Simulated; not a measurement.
Reactions of CH$_{9}$NSiSn, SMILES `[CH3][SnH2][SiH2]N`.

Gas-phase electronic energies from the program, PBE0-D4/def2-TZVP geometries. CBS: MP2 limit from def2 TZ/QZ plus the TZ coupled-cluster correction, frozen cores. This one scheme is used for every species. Elements past krypton have def2 core potentials. For Ge, In, Mg, Sn outer-core shells are correlated without core-valence functions, which leaves a few kJ/mol of doubt a bond. Scalar relativity is left out up to krypton. Each species was taken in one conformer, which may not be the lowest.

```json
{"reaction": "`[CH3][SnH2][SiH2]N` + NH₃ → `N[SiH2]N` + `[CH3][SnH3]`", "HF/CBS(def2) (eV)": "-0.70", "CCSD/CBS(def2) (eV)": "-0.46", "CCSD(T)/CBS(def2) (eV)": "-0.43"}
{"reaction": "`[CH3][SnH2][SiH2]N` + `N=CO` → `[CH3][SnH2][O]C=N` + `N[SiH3]`", "HF/CBS(def2) (eV)": "-0.15", "CCSD/CBS(def2) (eV)": "-0.04", "CCSD(T)/CBS(def2) (eV)": "-0.05"}
{"reaction": "`[CH3][SnH2][SiH2]N` + CH₄ → `C[SiH2][SnH2][CH3]` + NH₃", "HF/CBS(def2) (eV)": "0.55", "CCSD/CBS(def2) (eV)": "0.44", "CCSD(T)/CBS(def2) (eV)": "0.43"}
{"reaction": "`[CH3][SnH2][SiH2]N` + `[CH3][InH][Cl]` → `[CH3][SnH2][SiH2][InH][Cl]` + CH₃NH₂", "HF/CBS(def2) (eV)": "0.63", "CCSD/CBS(def2) (eV)": "0.56", "CCSD(T)/CBS(def2) (eV)": "0.55"}
{"reaction": "`[CH3][SnH2][SiH2]N` + `[CH3][SnH3]` → `[CH3][SnH2][CH3]` + `N[SiH2][SnH3]`", "HF/CBS(def2) (eV)": "-0.05", "CCSD/CBS(def2) (eV)": "-0.05", "CCSD(T)/CBS(def2) (eV)": "-0.05"}
{"reaction": "`[CH3][SnH2][SiH2]N` + `[SH][Mg][Cl]` → `[CH3][SnH2][SiH2]Cl` + `[NH2][Mg][SH]`", "HF/CBS(def2) (eV)": "1.07", "CCSD/CBS(def2) (eV)": "0.89", "CCSD(T)/CBS(def2) (eV)": "0.87"}
{"reaction": "`[CH3][SnH2][SiH2]N` + `CC[O][AlH2]` → `[CH3][SnH2][O][AlH2]` + `CC[SiH2]N`", "HF/CBS(def2) (eV)": "-1.09", "CCSD/CBS(def2) (eV)": "-1.06", "CCSD(T)/CBS(def2) (eV)": "-1.06"}
{"reaction": "`[CH3][SnH2][SiH2]N` + `[SH][GeH3]` → `N[SiH2][GeH2][SH]` + `[CH3][SnH3]`", "HF/CBS(def2) (eV)": "0.03", "CCSD/CBS(def2) (eV)": "0.05", "CCSD(T)/CBS(def2) (eV)": "0.05"}
{"reaction": "`[CH3][SnH2][SiH2]N` + `O[Si]S` → `N[SiH2][SnH3]` + `CS[Si]O`", "HF/CBS(def2) (eV)": "0.20", "CCSD/CBS(def2) (eV)": "0.28", "CCSD(T)/CBS(def2) (eV)": "0.28"}
{"reaction": "`[CH3][SnH2][SiH2]N` + `Cl[SiH2][NH][GeH2][Cl]` → `C[N]([SiH2]Cl)[GeH2][Cl]` + `N[SiH2][SnH3]`", "HF/CBS(def2) (eV)": "0.62", "CCSD/CBS(def2) (eV)": "0.66", "CCSD(T)/CBS(def2) (eV)": "0.66"}
```

Largest T1 diagnostic: 0.015, for `O[Si]S`.

Wall-clock times of runs on species here (4 to 14 atoms): PBE0-D4/def2-TZVP relaxation (26 runs), 0.85 s to 3.6 min each on 2 to 4 threads, plus one NVIDIA H100 GPU for 4 of the runs; PBE0-D4/def2-TZVP vibrational analysis (18 runs), 1.7 s to 3.3 min each on 2 to 4 threads, plus one NVIDIA H100 GPU for one of the runs. They ran on various AMD EPYC, Arm Neoverse and Intel Xeon processors (where recorded). Some hosts and some GPUs were shared with other jobs. The program was a development build.
